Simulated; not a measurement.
Question: Ionisation ladder of americium, from Am44+ to Am65+. Each ion is in the ground configuration listed by NIST, and IE = E(next ion) - E(this ion). All-electron calculation, Dirac Kohn-Sham, relativistic LDA (MacDonald-Vosko exchange, VWN5 correlation), spin-unpolarised, spherical densities, finite nucleus; open shells fill j = l - 1/2 first; Fermi nuclear charge, rms radius 5.9048 fm. Program: a radial shooting solver on a logarithmic mesh with Libxc functionals.

| species | configuration | IE, Delta-SCF (eV) | <r> HOMO (bohr) |
|---|---|---|---|
| Am44+ | [Kr] 4d10 4f5 | ? | 0.291 |
| Am45+ | [Kr] 4d10 4f4 | ? | 0.288 |
| Am46+ | [Kr] 4d10 4f3 | 2334.2 | 0.285 |
| Am47+ | [Kr] 4d10 4f2 | 2414.3 | 0.283 |
| Am48+ | [Kr] 4d10 4f1 | 2495.5 | 0.281 |
| Am49+ | [Kr] 4d10 | 2873.4 | 0.307 |
| Am50+ | [Kr] 4d9 | 2948.4 | 0.305 |
| Am51+ | [Kr] 4d8 | 3023.9 | 0.304 |
| Am52+ | [Kr] 4d7 | ? | 0.302 |
| Am53+ | [Kr] 4d6 | 3176.6 | 0.300 |
| Am54+ | [Kr] 4d5 | 3253.8 | 0.299 |
| Am55+ | [Kr] 4d4 | 3403.3 | 0.290 |
| Am56+ | [Kr] 4d3 | 3483.4 | 0.288 |
| Am57+ | [Kr] 4d2 | 3564.1 | 0.287 |
| Am58+ | [Kr] 4d1 | 3645.4 | 0.285 |
| Am59+ | [Kr] | 3957.1 | 0.298 |
| Am60+ | [Ar] 3d10 4s2 4p5 | ? | 0.297 |
| Am61+ | [Ar] 3d10 4s2 4p4 | 4113.3 | 0.295 |
| Am62+ | [Ar] 3d10 4s2 4p3 | 4191.6 | 0.294 |
| Am63+ | [Ar] 3d10 4s2 4p2 | 4651.6 | 0.268 |
| Am64+ | [Ar] 3d10 4s2 4p1 | 4737.7 | 0.267 |
| Am65+ | [Ar] 3d10 4s2 | 4970.9 | 0.272 |

Estimate the withheld Delta-SCF values.

Answer: Am44+: 2176.9 eV (NIST 2160); Am45+: 2255.0 eV (NIST 2240); Am52+: 3099.9 eV (NIST 3101); Am60+: 4035.1 eV (NIST 4033).

Beside tabulated values, note that spin-unpolarised runs miss the spin-polarisation part of the exchange energy of open shells.

Run times: 23 timed runs behind this needed 0.07 to 0.12 s of wall time each (median 0.1 s), on one thread (processor not recorded).
